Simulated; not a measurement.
Program: an electronic-structure code.

The input (input.yaml):

```yaml
crystal:
  lattice:
    - [7.53, 0.0, 0.0]
    - [-3.765, 6.521171, 0.0]
    - [0.0, 0.0, 13.0]
  atoms:
    - { symbol: B, position: [0.00057764, 0.00126517, 0.06884426] }
    - { symbol: "N", position: [0.22276797, 0.11237917, 0.06902983] }
    - { symbol: B, position: [0.00057397, 0.33466058, 0.06897447] }
    - { symbol: "N", position: [0.22276583, 0.44571753, 0.06904353] }
    - { symbol: B, position: [0.00056397, 0.66792771, 0.06911726] }
    - { symbol: "N", position: [0.22276688, 0.7790451, 0.06907326] }
    - { symbol: B, position: [0.33387482, 0.00125885, 0.06910015] }
    - { symbol: "N", position: [0.55609898, 0.11237888, 0.06903581] }
    - { symbol: B, position: [0.33388291, 0.33460997, 0.06905936] }
    - { symbol: "N", position: [0.55610062, 0.44571395, 0.06910152] }
    - { symbol: B, position: [0.33385557, 0.6679297, 0.06914162] }
    - { symbol: "N", position: [0.55610101, 0.77904916, 0.06900592] }
    - { symbol: B, position: [0.66717279, 0.00126359, 0.06885809] }
    - { symbol: "N", position: [0.88943984, 0.1123944, 0.06870314] }
    - { symbol: B, position: [0.66721385, 0.33460824, 0.06905519] }
    - { symbol: "N", position: [0.8894399, 0.4457178, 0.06903462] }
    - { symbol: B, position: [0.66719942, 0.66791493, 0.06906383] }
    - { symbol: "N", position: [0.8894365, 0.77904728, 0.06897882] }
    - { symbol: Mg, position: [0.83806004, -0.0140811, 0.37777972] }
basis:
  ecutwfc: 420.0
kpoints:
  mp_grid: { grid: [2, 2, 1] }
hamiltonian:
  xc: pbe
scf:
  occupations: { method: fermi_dirac, width: 0.05 }
  lower_state_search: "off"
  max_iter: 97
neb:
  images: 7
  f_tol: 0.05
  initial_path: idpp
  max_iterations: 8
  final_atoms:
    - { symbol: Mg, position: [1.17139338, 0.31925225, 0.37777972] }
    - { symbol: "N", position: [0.88943396, 0.7790473, 0.06910152] }
    - { symbol: B, position: [0.66721625, 0.66794332, 0.06905936] }
    - { symbol: "N", position: [0.88943232, 0.44571223, 0.06903581] }
    - { symbol: B, position: [0.66720816, 0.3345922, 0.06910015] }
    - { symbol: "N", position: [0.88943435, 0.11238251, 0.06900592] }
    - { symbol: B, position: [0.66718891, 0.00126305, 0.06914162] }
    - { symbol: "N", position: [0.55609917, 0.77905088, 0.06904353] }
    - { symbol: B, position: [0.33390731, 0.66799393, 0.06897447] }
    - { symbol: "N", position: [0.55610131, 0.44571252, 0.06902983] }
    - { symbol: B, position: [0.33391098, 0.33459852, 0.06884426] }
    - { symbol: "N", position: [0.55610022, 0.11237845, 0.06907326] }
    - { symbol: B, position: [0.33389731, 0.00126106, 0.06911726] }
    - { symbol: "N", position: [0.22277324, 0.77905115, 0.06903462] }
    - { symbol: B, position: [0.00054719, 0.66794159, 0.06905519] }
    - { symbol: "N", position: [0.22277318, 0.44572775, 0.06870314] }
    - { symbol: B, position: [0.00050613, 0.33459694, 0.06885809] }
    - { symbol: "N", position: [0.22276984, 0.11238063, 0.06897882] }
    - { symbol: B, position: [0.00053276, 0.00124828, 0.06906383] }
  order_check: true
```

Command:

```bash
$ dft run input.yaml --threads 1 --pin off --max-ram 3072MiB --backend cpu --events-out ev --progress --plain --runs-dir out
```

What does the program answer?

The input was rejected before any iteration.

```
Error: 2 input errors — fix all and re-run
  1. invalid value for `neb.final_atoms`: atom 0 is Mg but atom 0 of crystal.atoms is B — the final endpoint must list the same atoms in the same order
  2. invalid value for `neb.final_atoms`: atom 18 is B but atom 18 of crystal.atoms is Mg — the final endpoint must list the same atoms in the same order
```

Cost: the PBE path search behind this (19 atoms in its input) lasted 0.02 s of wall time on one thread of Arm Neoverse V2. The host was shared, so the time is rough. The program was a development build.
